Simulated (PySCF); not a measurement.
# A survey of 29Si NMR shifts

- geometry: GFN2-xTB
- shielding tensors at PBE0/pcSseg-1 (GIAO)
- program: PySCF 2.14.0 with density-fitted response routines
- one averaged value for each set of equivalent atoms, in vacuum, relativity neglected, one computed conformer

Shieldings were converted by a linear fit to measured shifts: 29Si: δ = 279.94 − 0.822σ (rms 8.9 ppm, 72 shifts, 25.8 ppm with the 6 outliers that the fit left out vs TMS, solution or neat liquid). A few per cent of atoms miss by over 2 rms, more outside the fitted compound classes.

Question: Give the 29Si shifts of `C=C[SiH2]S[C@H](C)C=O`, `C=C(C)[C@@H]1C[SiH2][C@H]1CC#N`, `N[SiH](N)C#CCS`.

Answer: 
| compound | environment | δ (ppm) |
| --- | --- | --- |
| C=C[SiH2]S[C@H](C)C=O | silicon bonded to C, S, 2 H | -36.2 |
| C=C(C)[C@@H]1C[SiH2][C@H]1CC#N | silicon bonded to 2 C, 2 H, in a 4-membered ring | -37.0 |
| N[SiH](N)C#CCS | silicon bonded to C, 2 N, H | -46.8 |

Question: Match the shifts 2.2, -21.0, -36.5, -52.9, -120.5 ppm to `C=C[SiH2]SC(C)(C)C=O`, `C/C=C/[Si@@H]1OCCS1`, `CCS[C@@H]1C[Si@@H]1C(C)=O`, `OC[C@@H]1C[C@]12C[C@H]2S[SiH3]`, `C#CCS[SiH](N)N`.

Answer: 2.2: C/C=C/[Si@@H]1OCCS1 (silicon bonded to C, O, S, H, in a 5-membered ring); -21.0: C#CCS[SiH](N)N (silicon bonded to 2 N, S, H); -36.5: C=C[SiH2]SC(C)(C)C=O (silicon bonded to C, S, 2 H); -52.9: OC[C@@H]1C[C@]12C[C@H]2S[SiH3] (silicon bonded to S, 3 H); -120.5: CCS[C@@H]1C[Si@@H]1C(C)=O (silicon bonded to 3 C, H, in a 3-membered ring).

Time and hardware: 8 timed runs behind this (PBE0/pcSseg-1 NMR shielding; inputs of 15 to 23 atoms) took 21 s to 2.8 min of wall time each (median 75 s), on one thread of various Arm Neoverse and Intel Xeon processors. The hosts were shared with other jobs, which can slow a run.
